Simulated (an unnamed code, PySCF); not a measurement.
Reaction R1 + 2 R2 → P1, each structure at its B3LYP-D3(BJ)/def2-TZVP stationary point, reached from a drawn start (curvature not checked).
R1, O2Ti (SMILES [O]=[Ti]=[O]) (charge 0, multiplicity 1):
```xyz
3

Ti     0.00413     0.00548    -0.61205
O      1.35782    -0.00627     0.31518
O     -1.36195     0.00079     0.29687
```
P1: H4O4Ti (SMILES [OH][Ti]([OH])([OH])[OH]), charge 0, multiplicity 1.
R2: H2O (SMILES O), charge 0, multiplicity 1.

```csv
level,reaction energy (kcal/mol)
HF/def2-QZVPP,-151.10
PBE-D4/def2-TZVPP,-117.14
BLYP/def2-TZVPP,-112.50
r2SCAN/def2-TZVPP,-124.69
B3LYP-D4/def2-TZVPP,-125.44
PBE0/def2-TZVPP,-123.34
PBE0-D4/def2-TZVPP,-125.57
BHLYP-D4/def2-TZVPP,-139.10
wB97X-V/def2-TZVPP,-126.86
MP2/def2-TZVPP,-101.59
"MP2/CBS(def2-TZVPP, def2-QZVPP)",-101.11
SCS-MP2/def2-QZVPP,-105.95
CCSD/def2-SVP,-124.65
"MP2/CBS(def2-TZVPP, def2-QZVPP) + ΔCCSD(T)/def2-TZVPP",-116.99
```

P less R. No zero-point or thermal terms; no spin–orbit coupling. One arrangement of each flexible species, with no search for the lowest.

Cores are frozen in the correlated methods. CBS: X⁻³ extrapolation of the correlation energy, Hartree–Fock from the larger set.

Codes used: unnamed code (Gaussian orbitals); PySCF for the D3/D4 terms. No computed number here is a measurement.

The unnamed code is a program for electronic structure.
